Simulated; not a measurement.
The numbers below are computed, except where a source is named.
Removal energies from the astatine ion At13+, [Xe] 4f14 5d(3/2: 4, 5/2: 0), by Delta-SCF beside the eigenvalue of the level emptied. Level of theory: Dirac Kohn-Sham, BLYP, spin-unpolarised, spherical densities, finite nucleus; Fermi nuclear charge, rms radius of each element as measured or else 0.836 A^(1/3) + 0.57 fm (a radial shooting solver on a logarithmic mesh with Libxc functionals). Sub-shells are occupied by j as written (lower j first in brackets).

| removed from | final configuration | Delta-SCF (eV) | -eigenvalue (eV) |
|---|---|---|---|
| 5d3/2 | [Xe] 4f14 5d(3/2: 3, 5/2: 0) | 263.99 | 252.42 |
| 5p3/2 | [Kr] 4d10 4f14 5s2 5p(1/2: 2, 3/2: 3) 5d(3/2: 4, 5/2: 0) | 339.04 | 326.40 |
| 5p1/2 | [Kr] 4d10 4f14 5s2 5p(1/2: 1, 3/2: 4) 5d(3/2: 4, 5/2: 0) | 373.45 | 359.92 |
| 5s1/2 | [Kr] 4d10 4f14 5s1 5p6 5d(3/2: 4, 5/2: 0) | 422.79 | 408.79 |

Time and hardware: 5 timed runs behind this took 0.17 to 0.26 s of wall time each (median 0.23 s), on one thread (processor not recorded).
